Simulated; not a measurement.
Tm11+, configuration [Kr] 4d10 4f10 5s2. All-electron calculation, Dirac Kohn-Sham, PBEsol, spin-unpolarised, spherical densities, finite nucleus; open shells fill j = l - 1/2 first; Fermi nuclear charge, rms radius 5.2256 fm. Program: a radial shooting solver on a logarithmic mesh with Libxc functionals.

Unscreened Slater integrals over Kohn-Sham orbitals (eV). Large and small components are both included.

\begin{tabular}{lr}
integral & value \\ \hline
F0(4f7/2,4f7/2) & 38.616 \\
F2(4f7/2,4f7/2) & 19.010 \\
F4(4f7/2,4f7/2) & 12.063 \\
F6(4f7/2,4f7/2) & 8.7173 \\
F0(4f7/2,4f5/2) & 38.796 \\
F2(4f7/2,4f5/2) & 19.091 \\
F4(4f7/2,4f5/2) & 12.113 \\
G2(4f7/2,4f5/2) & 19.030 \\
G4(4f7/2,4f5/2) & 12.076 \\
G6(4f7/2,4f5/2) & 8.7272 \\
F0(4f7/2,5s1/2) & 26.630 \\
G3(4f7/2,5s1/2) & 4.3193 \\
F0(4f7/2,4d5/2) & 40.632 \\
F2(4f7/2,4d5/2) & 19.975 \\
F4(4f7/2,4d5/2) & 12.866 \\
G1(4f7/2,4d5/2) & 23.282 \\
G3(4f7/2,4d5/2) & 14.852 \\
G5(4f7/2,4d5/2) & 10.565 \\
F0(4f5/2,4f5/2) & 38.979 \\
F2(4f5/2,4f5/2) & 19.175 \\
F4(4f5/2,4f5/2) & 12.165 \\
F0(4f5/2,5s1/2) & 26.682 \\
G3(4f5/2,5s1/2) & 4.2509 \\
F0(4f5/2,4d5/2) & 40.834 \\
F2(4f5/2,4d5/2) & 20.062 \\
F4(4f5/2,4d5/2) & 12.918 \\
G1(4f5/2,4d5/2) & 23.313 \\
G3(4f5/2,4d5/2) & 14.879 \\
G5(4f5/2,4d5/2) & 10.586 \\
F0(5s1/2,5s1/2) & 22.651 \\
F0(5s1/2,4d5/2) & 27.329 \\
G2(5s1/2,4d5/2) & 3.1589 \\
F0(4d5/2,4d5/2) & 43.269 \\
F2(4d5/2,4d5/2) & 22.023 \\
F4(4d5/2,4d5/2) & 14.761 \\
\end{tabular}

The run behind this needed 0.19 s of wall time on one thread (processor not recorded).
